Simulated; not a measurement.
All-electron atom: I+ in [Kr] 4d10 5s1.75 5p4 5d0.25 (fractional occupations, a model configuration). All-electron calculation, Dirac Kohn-Sham, LDA (Slater exchange, Perdew-Wang correlation), spin-unpolarised, spherical densities, finite nucleus; open shells are shared between the two j in proportion to 2j + 1; Fermi nuclear charge, rms radius 4.75 fm. Program: a radial shooting solver on a logarithmic mesh with Libxc functionals.

Radial electron density D(r) = 4 pi r^2 rho(r):

```
   r/bohr * D(r) (the largest magnitude, 87.9, reaches the edge; | marks zero)
 0.003198 |       *
 0.004334 |            *
 0.005921 |                  *
 0.008025 |                          *
  0.01088 |                                  *
  0.01474 |                                         *
  0.01998 |                                           *
  0.02707 |                                        *
  0.03669 |                                     *
  0.04973 |                                         *
  0.06739 |                                                   *
  0.09134 |                                                      *
   0.1248 |                                            *
   0.1691 |                                       *
   0.2292 |                                             *
   0.3106 |                                      *
    0.421 |                  *
   0.5705 |               *
   0.7732 |                *
    1.048 |         *
     1.42 |   *
    1.925 |  *
    2.609 |*
    3.564 *
     4.83 *
    6.546 *
    8.871 *
    12.02 *
```

D(r) has 4 maxima, at r = 0.0192, 0.0843, 0.242, 0.697 bohr, and minima at 0.0373, 0.160, 0.510 bohr, inside which lie 2.02, 11.22, 28.97 electrons.

Run time: the run behind this needed 0.19 s on one thread (processor not recorded).
